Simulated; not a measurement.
`[SiH3][O][Zn][SH]` + `OC(F)(F)F` → `FC(F)(F)O[SiH3]` + `[OH][Zn][SH]`  (ligand exchange at the Si–O bond)

Computed with an electronic-structure code on PBE0-D4/def2-TZVP structures; ΔE is electronic, products minus reactants. CCSD(T)/CBS adds triple-zeta CCSD(T) − MP2 to the extrapolated MP2 energy (def2 sets, frozen cores). Functionals use def2-TZVPP. Scalar relativity is left out up to krypton. Each species was taken in one conformer, which may not be the lowest.

```
             level  ΔE (kcal/mol)
         revPBE-D4            4.4
         r2SCAN-D4            5.5
            B97M-V            6.3
        r2SCAN0-D4            6.5
      MP2/def2-SVP           11.2
  CCSD(T)/def2-SVP           11.0
   CCSD/def2-TZVPP            6.8
CCSD(T)/def2-TZVPP            6.5
```

Problem. What does CCSD(T)/CBS give? (Best estimate.)

Solution. The calculation gave: +5.8 kcal/mol. The listed levels differ from it by -1.4, -0.3, 0.5, 0.7, 5.4, 5.2, 1.0, 0.7 kcal/mol.

Largest T1 diagnostic among the species: 0.016.

From BLYP to BHLYP (50 % exact exchange), in def2-TZVPP and without D4, ΔE moves by +2.2 kcal/mol. In def2-TZVPP, CCSD(T) changes the Hartree–Fock value by −2.1 kcal/mol (the triples alone add −0.3 kcal/mol) and MP2 changes it by −2.4 kcal/mol.

CCSD(T)/CBS has its own doubt, a few kJ/mol, so smaller differences from it don't rank the levels.

Wall times of runs on species here (5 to 9 atoms): revPBE-D4/def2-TZVPP single point (4 runs), 1.1 to 1.8 s each; CCSD(T)/def2-TZVPP single point (2 runs), 26 s to 3.4 min each. They ran on 2 to 4 threads of various AMD EPYC, Arm Neoverse and Intel Xeon processors (where recorded). Some hosts were shared with other jobs. The program was a development build.
